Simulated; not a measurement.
All-electron atom: the americium ion Am57+ in [Kr] 4d2.

Calculated with a radial shooting solver on a logarithmic mesh with Libxc functionals: Dirac Kohn-Sham, LDA (Slater exchange, Perdew-Wang correlation), spin-unpolarised, spherical densities, finite nucleus; open shells fill j = l - 1/2 first; Fermi nuclear charge, rms radius 5.9048 fm.

Energy parts (hartree):
total: -27931.5043
kinetic: 35356.9665
electron-nucleus: -68050.6666
Hartree: 5123.2206
exchange-correlation: -361.0249

Orbitals (lengths in bohr, moments of r in powers of bohr; <r^-3> diverges for s and p1/2):
orbital  occ.  eigenvalue (hartree)       <r^4>      <r^2>  <1/r>  <r^-3>  small-component weight
1s1/2       2             -4711.117   1.656e-07  0.0002394  129.7       -                1.37e-01
2s1/2       2             -986.1094  0.00002198   0.003500  33.07       -                3.26e-02
2p1/2       2             -957.5274  0.00001240   0.002389  33.07       -                3.28e-02
2p3/2       4             -792.3300  0.00002467   0.003544  23.67   39780                2.74e-02
3s1/2       2             -334.7607   0.0007400    0.02214  12.16       -                1.15e-02
3p1/2       2             -321.8827   0.0006181    0.01974  12.08       -                1.15e-02
3p3/2       4             -282.3163   0.0009960    0.02538  9.590   10370                9.94e-03
3d3/2       4             -262.2921   0.0006124    0.01884  9.471    1854                9.78e-03
3d5/2       6             -254.3150   0.0006998    0.02030  8.987    1402                9.41e-03
4s1/2       2             -157.4166     0.01074    0.08778  5.763       -                5.11e-03
4p1/2       2             -151.6408     0.01030    0.08515  5.688       -                5.04e-03
4p3/2       4             -138.3915     0.01467     0.1022  4.822    3618                4.53e-03
4d3/2       2             -129.6034     0.01291    0.09404  4.703   647.1                4.36e-03
4d5/2       0             -126.9139     0.01412    0.09857  4.532   481.8                4.24e-03

The highest occupied level is 4d3/2 at -3526.7 eV. For comparison, the ionisation energy in NIST's Atomic Spectra Database is 3563 eV (theoretical). In exact Kohn-Sham theory the highest level is minus the ionisation energy; the functional's error, spin-orbit coupling or QED terms that a run lacks, the filling of open shells and the uncertainty of a tabulated value can all part the two. The density falls to 0.001 e/bohr^3 at r = 0.79 bohr.

Beside tabulated values, note that spin-unpolarised runs miss the spin-polarisation part of the exchange energy of open shells.

Timing: the calculation behind this needed 0.1 s of wall time on one thread (processor not recorded).
